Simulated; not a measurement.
Th IV, 87 electrons, occupied as [Rn] 5f1. Calculated with a radial shooting solver on a logarithmic mesh with Libxc functionals: Dirac Kohn-Sham, HCTH/407, spin-unpolarised, spherical densities, finite nucleus; open shells are shared between the two j in proportion to 2j + 1; Fermi nuclear charge, rms radius 5.7848 fm.

Normalised radial functions P(r) = r R(r) (large component), r in bohr:

```
   r/bohr * 5d3/2, o 5d5/2, + 6s1/2 (the largest magnitude, 1.2, reaches the edge; | marks zero, & curves that meet)
  0.00116                             &+
 0.001559                             & +
 0.002096                             & +
 0.002819                             & +
  0.00379                             &  +
 0.005095                             &  +
  0.00685                             &  +
 0.009136                             & +
  0.01228                             &+
  0.01651                             +&
   0.0222                           + |o*
  0.02985                         +   |  &
  0.04014                         +   |   o*
  0.05396                           + |      o*
  0.07255                             | +       &
  0.09754                             |    +    &
   0.1301                             |    +&
   0.1749                         * o+|
   0.2352                *o   +       |
   0.3162               &       +     |
   0.4251                          o *|    +
   0.5715                             |           +  o *
   0.7684                             |  +                      o*
    1.033               +             |                       &
    1.389       +                     |            *o
    1.852            +                |    &
    2.491                     +       |&
    3.348                           + &
    4.502                             &
    6.053                             &
```

5d3/2: eigenvalue -113.73 eV, 2 radial nodes at r = 0.158, 0.436 bohr, <r> = 0.913 bohr, 90 % of the charge inside 1.33 bohr. 5d5/2: eigenvalue -106.87 eV, 2 radial nodes at r = 0.163, 0.448 bohr, <r> = 0.942 bohr, 90 % of the charge inside 1.38 bohr. 6s1/2: eigenvalue -65.290 eV, 5 radial nodes at r = 0.0160, 0.0656, 0.169, 0.372, 0.816 bohr, <r> = 1.54 bohr, 90 % of the charge inside 2.18 bohr.

Timing: the run behind this took 0.26 s (wall time) on one thread (processor not recorded).
